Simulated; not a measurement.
The plutonium ion Pu40+, 54 electrons, occupied as [Kr] 4d10 4f8. All-electron calculation, non-relativistic Kohn-Sham, PBE, spin-polarised, spherical densities, point nucleus; open shells are filled with parallel spins first (spin-orbit coupling, left out, can overturn this in heavy ions); relativity is left out, which matters for an element this heavy. Program: a radial shooting solver on a logarithmic mesh with Libxc functionals.

Unscreened Slater integrals over Kohn-Sham orbitals (hartree). They are taken over the spin-up orbitals. Empty in this configuration: 5s.

F0(4f,4f): 2.9837
F2(4f,4f): 1.5910
F4(4f,4f): 1.0409
F6(4f,4f): 0.76244
F0(4f,4d): 2.8236
F2(4f,4d): 1.4064
F4(4f,4d): 0.91153
G1(4f,4d): 1.4314
G3(4f,4d): 0.98966
G5(4f,4d): 0.72774
F0(4f,4p): 2.7728
F2(4f,4p): 1.3803
G2(4f,4p): 1.0462
G4(4f,4p): 0.77686
F0(4f,5s): 1.8088
G3(4f,5s): 0.16029
F0(4d,4d): 2.7325
F2(4d,4d): 1.4002
F4(4d,4d): 0.95232
F0(4d,4p): 2.6871
F2(4d,4p): 1.3818
G1(4d,4p): 1.6851
G3(4d,4p): 1.0873
F0(4d,5s): 1.7832
G2(4d,5s): 0.17931
F0(4p,4p): 2.6524
F2(4p,4p): 1.3911
F0(4p,5s): 1.7726
G1(4p,5s): 0.17576
F0(5s,5s): 1.4784

Derived for the open shells (J is the average intra-shell exchange parameter used in DFT+U). 4f: F4/F2 = 0.654, F6/F2 = 0.479, J = (286 F2 + 195 F4 + 250 F6)/6435 = 0.1319 hartree.

The calculation behind this needed 0.18 s (wall time) on one thread (processor not recorded).
